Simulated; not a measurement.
Results of a calculation; reference values are marked as such.
Q: All-electron atom: Bk LXIX in [Ar] 3d10 4s1. Code: a radial shooting solver on a logarithmic mesh with Libxc functionals. Model: scalar-relativistic Kohn-Sham, BLYP, spin-polarised, spherical densities, point nucleus; open shells are filled with parallel spins first (spin-orbit coupling, left out, can overturn this in heavy ions). Some entries of the table are withheld. Estimate them.

orbital  occ.  eigenvalue (hartree)  <1/r> (bohr^-1)  <r^2> (bohr^2)
1s up       1             -5032.214            136.2       0.0002236
1s down     1             -5032.135            136.2       0.0002237
2s up       1             -1092.268            32.16        0.003305
2s down     1             -1092.219            32.16        0.003305
2p up       3             -918.8556            25.93        0.003047
2p down     3             -918.8092            25.93        0.003047
3s up       1             -393.2795            12.02         0.02049
3s down     1             -393.2002            12.02         0.02048
3p up       3             -345.0533            10.30         0.02215
3p down     3             -344.9655            10.30         0.02214
3d up       5             -308.8981            9.489         0.01821
3d down     5             -308.8210            9.491         0.01820
4s up       1             -196.9043            5.939             (1)
4s down     0             -196.5238            5.934             (2)
4p up       0             -178.6013            5.292         0.08573
4p down     0             -178.2562            5.281         0.08616
5s up       0             -118.0309            3.546          0.2116

A: 
(1) 4s up <r^2> (bohr^2): 0.07750
(2) 4s down <r^2> (bohr^2): 0.07770

Run time: the run behind this took 0.25 s (wall time) on one thread (processor not recorded).
